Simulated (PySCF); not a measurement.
XPS shifts beside NMR shieldings

Compound: C6H9FOSi.
SMILES with atom numbers: `[CH:1]#[C:2][C@@H:3]1[CH2:4][O:5][CH2:6][C@H:7]([F:8])[SiH2:9]1`

Cartesian coordinates in Å at the PBE0-D3(BJ)/def2-SVP level; atoms count from 1:
```xyz
18
C6H9FOSi angstrom
C      3.4017   -0.6606    0.6306
C      2.2510   -0.6972    0.2509
C      0.8663   -0.6975   -0.1779
C      0.5742    0.3838   -1.2405
O     -0.7625    0.3836   -1.6580
C     -1.6777    0.9140   -0.7399
C     -1.9556   -0.0573    0.4079
F     -2.8851    0.5103    1.2624
Si    -0.3178   -0.4476    1.2989
H      4.4220   -0.6330    0.9655
H      0.6198   -1.6781   -0.6250
H      0.8648    1.3778   -0.8457
H      1.1834    0.1923   -2.1366
H     -2.6125    1.1174   -1.2856
H     -1.3190    1.8787   -0.3262
H     -2.3907   -0.9793   -0.0195
H     -0.3879   -1.6520    2.1738
H      0.1029    0.7530    2.0782
```

Binding energies: delta-SCF UKS SCAN, pcX-2 on the ionised atom, pcseg-1 elsewhere, spin-free X2C in PySCF 2.14.0. Shieldings: GIAO HF/pcSseg-1, non-relativistic, same geometry.

| atom | C 1s (eV) |
| --- | --- |
| C1 | 290.11 |
| C2 | 290.77 |
| C3 | 291.14 |
| C4 | 292.41 |
| C6 | 292.40 |
| C7 | 292.39 |

Problem. What are the absolute isotropic shieldings of these atoms?

Solution. 
```json
{"atom": "C1", "environment": "terminal alkyne carbon", "C 1s (eV)": "290.11", "isotropic shielding (ppm)": "110.7"}
{"atom": "C2", "environment": "alkyne carbon", "C 1s (eV)": "290.77", "isotropic shielding (ppm)": "108.9"}
{"atom": "C3", "environment": "sp3 carbon bound to silicon", "C 1s (eV)": "291.14", "isotropic shielding (ppm)": "181.0"}
{"atom": "C7", "environment": "sp3 C–F carbon", "C 1s (eV)": "292.39", "isotropic shielding (ppm)": "119.1"}
{"atom": "C6", "environment": "sp3 carbon bound to oxygen", "C 1s (eV)": "292.40", "isotropic shielding (ppm)": "126.6"}
{"atom": "C4", "environment": "sp3 carbon bound to oxygen", "C 1s (eV)": "292.41", "isotropic shielding (ppm)": "125.6"}
```

Over these 6 sites the two quantities correlate at r = 0.06. By binding energy: C1 < C2 < C3 < C7 ≈ C6 ≈ C4. By shielding: C2 < C1 < C7 < C4 < C6 < C3.

The unrestricted hole states depart most from a pure doublet (⟨S²⟩ = 0.75; over 0.85 named) for C 1s of C2 (0.87), which makes this value less certain. One conformer (not necessarily the lowest) at the PBE0-D3(BJ)/def2-SVP geometry, without solvent, vibrations or thermal averaging.

Timing: of two timed runs behind this (inputs of 18 atoms), the shorter took 18 s of wall time and the longer 3.9 min, on one thread of Arm Neoverse V1. Of these: HF/pcSseg-1 NMR shielding, 18 s. The hosts were shared with other jobs.
